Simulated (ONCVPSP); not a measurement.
# Logarithmic derivatives: francium (Fr), ONCV

ONCVPSP 4.0.1 input, shortened (lines: element, Z, core and valence counts, functional; n l f; lmax; l rc ep ncon nbas qcut; lloc lpopt rc5 dvloc0; l nproj debl; icmod fcfact rcfact), LDA (Perdew-Wang 92), fully relativistic:

```
  Fr 87.00   13    2  -001012      upf
    1    0    2.00
    2    0    2.00
    2    1    6.00
    3    0    2.00
    3    1    6.00
    3    2   10.00
    4    0    2.00
    4    1    6.00
    4    2   10.00
    4    3   14.00
    5    0    2.00
    5    1    6.00
    5    2   10.00
    6    0    2.00
    6    1    6.00
    2
    0    2.10    0.00    4    8    4.00
    1    2.60    0.00    4    9    4.40
    2    2.80    0.42    5    9    3.80
    4    5    1.45    4.00
    0    2    3.20
    1    2    3.60
    2    1    3.10
    1    0.25    0.00
```

Open shells are filled in proportion to 2j + 1.

In the d channel the program set the typed energies aside and used 0.050 Ha (j = l + 1/2; the other j can differ).

The phase is arctan(r·R′/R) of the radial function R(r), unwrapped; energies in Ha, scanned from -3 to 5 Ha. A pole is an energy at which the radial function vanishes at the test radius. The pseudo phase is shifted by a multiple of π to meet the all-electron one at the reference energy, and phase errors are pseudo minus all-electron; the curves can meet again beyond the range given. Levels narrower than the energy grid can be missing from the lists of poles. n/a: not evaluated, since a narrow level or a reset projector energy made the automatic matching unsafe.

```
channel  radius (bohr)  reference energy (Ha)  poles, all-electron      poles, pseudo  unbroken range about the reference energy with phases within 0.05 rad  phase error 1 Ha above the reference energy (rad)
      s           2.14                  -1.24                -0.32              -0.32                                                              below 1.0                                             -0.001
   p3/2           2.63                  -0.60           0.06, 4.36   0.06, 3.92, 4.64                                                              below 1.5                                             -0.002
   p1/2           2.63                  -0.77          -0.33, 3.74  -0.33, 3.69, 4.91                                                              below 1.0                                             -0.004
   d5/2           2.85                   0.05           0.98, 4.76         0.82, 2.12                                                                    n/a                                                n/a
   d3/2           2.85                   0.05           0.90, 4.63         0.72, 2.12                                                                    n/a                                                n/a
```

Note: no bound ghost flagged but for a GHOST(-) flag that falls on a real empty level of the atom; GHOST(+) flagged for s at 28.8 eV, p3/2 at 108.7 eV, p1/2 at 128.7 eV.

Phases in the s channel:

```csv
E (Ha),all-electron,pseudo
-2.98,1.167,1.165
-2.54,1.017,1.015
-2.10,0.605,0.603
-1.66,-0.559,-0.560
-1.22,-1.237,-1.237
-0.78,-1.456,-1.457
-0.34,-1.566,-1.567
0.10,-1.643,-1.644
0.54,-1.713,-1.715
0.98,-1.796,-1.809
1.42,-1.921,-1.920
1.86,-2.180,-2.180
2.30,-2.907,-2.905
2.74,-3.911,-3.907
3.18,-4.299,-4.296
3.62,-4.455,-4.453
4.06,-4.537,-4.536
4.50,-4.590,-4.590
4.94,-4.627,-4.628
```

The ONCVPSP run behind this took 10 s on one thread (processor not recorded).
